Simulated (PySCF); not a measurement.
# Ce(MeCOO)3 at several levels of theory

Computed with PySCF 2.14.0 (density fitting, no spin-orbit coupling) at the geometry relaxed with PBE:

```xyz
22
Ce(MeCOO)3 (singlet in the valence; each metal's 4f electrons, 1 of them, lie in its core potential, out of spins and levels; a saddle point, relaxed within its symmetry)
Ce    0.0000    0.0000    0.0011
O     2.1870    0.0000    1.0987
O     2.1822    0.0000   -1.1274
C     2.8243    0.0000   -0.0172
C     4.3325    0.0001   -0.0089
H     4.7368    0.0001   -1.0361
H     4.6943    0.8891    0.5452
H     4.6943   -0.8890    0.5452
O    -1.0935    1.8940    1.0988
O    -1.0911    1.8898   -1.1274
C    -1.4122    2.4459   -0.0172
C    -2.1663    3.7521   -0.0089
H    -2.3684    4.1022   -1.0360
H    -3.1171    3.6208    0.5452
H    -1.5773    4.5099    0.5452
O    -1.0935   -1.8940    1.0988
O    -1.0911   -1.8898   -1.1274
C    -1.4121   -2.4460   -0.0172
C    -2.1662   -3.7521   -0.0089
H    -2.3684   -4.1022   -1.0360
H    -1.5772   -4.5099    0.5452
H    -3.1170   -3.6209    0.5452
```

| level | basis | state | HOMO (eV) | gap (eV) | charge on Ce1 (e) | population of f-type functions on Ce1 (polarisation alone where 4f lies in the core) | dipole about the centre of mass (D) | largest force component (eV/Å) |
| --- | --- | --- | --- | --- | --- | --- | --- | --- |
| PBE | Ce lcecp-1-SVP with ECP47, O def2-SVP, C def2-SVP, H def2-SVP | singlet | -6.46 | 4.98 | 1.10 | 0.07 | 0.28 | 0.02 |
| revPBE | the same | singlet | -6.40 | 5.02 | 1.13 | 0.07 | 0.27 | 0.23 |
| r2SCAN | the same | singlet | -6.86 | 5.60 | 1.30 | 0.07 | 0.28 | 0.59 |
| M06-L | the same | singlet | -6.80 | 5.68 | 1.49 | 0.06 | 0.29 | 0.80 |

In the lcecp rows the 4f levels are missing from HOMO and gap, and the state counts the valence alone.

Charges are Mulliken's, which hang on the basis. The relaxation used the grid (50, 194), these runs (75, 302) or, all-electron (x2c bases, spin-free X2C Hamiltonian), (99, 590).

**Question.** What does PBE0 with Ce lcecp-1-SVP with ECP47, O def2-SVP, C def2-SVP, H def2-SVP give here?

**Answer.** state singlet, HOMO (eV) -8.19, gap (eV) 7.68, charge on Ce1 (e) 1.33, population of f-type functions on Ce1 (polarisation alone where 4f lies in the core) 0.07, dipole about the centre of mass (D) 0.27, largest force component (eV/Å) 1.08. Time: 37 s on 4 threads of Arm Neoverse V2, with other jobs on the host, from an already converged density.

In the first row's basis the gap widens with exact exchange: 5.0 to 5.7 eV for PBE, revPBE, r2SCAN, M06-L (none); 7.7 eV for PBE0 (a fixed share).

An lcecp potential fixes the number of 4f electrons, so in runs with it no electron can move into or out of that shell.
